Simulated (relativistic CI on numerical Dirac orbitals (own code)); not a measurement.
Computed by Dirac-Coulomb-Breit CI, separate exchange-only KLI orbitals for each configuration, model QED, unscaled Slater integrals (own radial code, finite nucleus).

The strongest absorption lines from the ground level of an ion, among the configurations computed and to levels below about 960 eV (vacuum wavelength in nm, gf): 1.3053 (0.00055), 1.3058 (0.00024), 1.3117 (0.00014), 1.3129 (0.00065), 1.3217 (0.00021), 1.3237 (0.00025), 1.3322 (0.0027), 2.4338 (2.4).

Problem. Which ion is it?
A. Ds51+
B. Sg47+
C. No43+
D. Og59+

Solution. A. Ds51+ has 59 electrons and the ground level 4s²4p⁶4d¹⁰4f¹³ ²F°7/2; the strongest line goes to 4s²4p⁶4d⁹4f¹⁴ ²D5/2. The pattern of lines fixes the number of electrons, and along that sequence the line energies rise steadily with the charge (about as its square where n changes within one kind of shell, about linearly where n is kept but much faster in heavy ions where fine structure, which grows about as Z⁴, sets the gap, and irregularly where shells cross), which fixes Z. Configurations outside the model, such as inner-shell arrays, can give stronger lines. At this charge energies of transitions that change n are usually good to better than 1 %, and those within a shell (Δn = 0) to a few per cent.

LS names give the leading component of a level, which can be under half, so a name can repeat, a term be missing and a line seem to break the LS rules.

The run behind this took 2.6 s on one thread (processor not recorded).
